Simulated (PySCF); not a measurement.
# Unknown compound

Molecular formula: C₄H₆O₂Si. Simulated spectra:

¹H NMR (600 MHz, computed): δ 8.22 (s, 1H), 7.06 (br s, 1H), 6.86 (br s, 1H), 5.93 (m, 1H), 3.59 (m, 1H), 3.59 (m, 1H).

¹³C{¹H} NMR (computed): δ 165.0 (CH), 142.9 (C), 140.2 (CH2), 52.1 (CH).

Computed data (PySCF): GFN2-xTB structure, shieldings: GIAO PBE0/pcSseg-1. One computed conformer, no solvent model, non-relativistic.

Shifts are taken against calculated references (same method and geometry level): TMS for ¹H (σref 31.72) and ¹³C (σref 186.93).

Question: Which candidate is it?
A. C#CC(=O)O[SiH2]C
B. O=C=C(C=O)C[SiH3]
C. C=C1[SiH2][C@H]1OC=O

Answer: C. 

1. The formula gives 3 degrees of unsaturation (1 ring in the answer).
2. 4 carbon signals for 4 carbons: no two carbons are equivalent.
3. Carbon types of the structure: 1 × C, 2 × CH, 1 × CH2, leaving 2 H on heteroatoms.
4. δC 165.0: ester carbonyl carbon; lone-pair donation from the attached heteroatom keeps it upfield of a ketone carbonyl.
5. δC 142.9: fully substituted alkene carbon; as expected for a trigonal carbon in a double bond.
6. δC 140.2: terminal =CH2 carbon; an sp2 carbon of a C=C bond.
7. δC 52.1: three-membered-ring carbon; deshielded by the electronegative neighbour.
8. δH 7.06, 6.86: hydrogen on a terminal =CH2 carbon; attached to an sp2 carbon and in the plane of the double bond.

The others: O=C=C(C=O)C[SiH3] would give 3 signals for carbon-bound and other non-exchanging H, not 6; C#CC(=O)O[SiH2]C would give 3 signals for carbon-bound and other non-exchanging H, not 6.

Shifts are as computed. Against solution values, carbons near 30 ppm lie about +3 ppm off and those near 130 ppm about +5 ppm. Of 1309 compounds with measured shifts, 239 miss one by over three times the rms of a fit or turn the order of signals round; such compounds aren't used in these exercises. Multiplicities follow the n + 1 count of equivalent neighbours, as no J values were calculated; m marks all less simple cases, F and P coupling included.

Time and hardware: 3 timed runs behind this (PBE0/pcSseg-1 NMR shielding; inputs of 13 atoms) needed 18 to 34 s of wall time each, on one thread of various Arm Neoverse processors. The hosts were shared with other jobs.
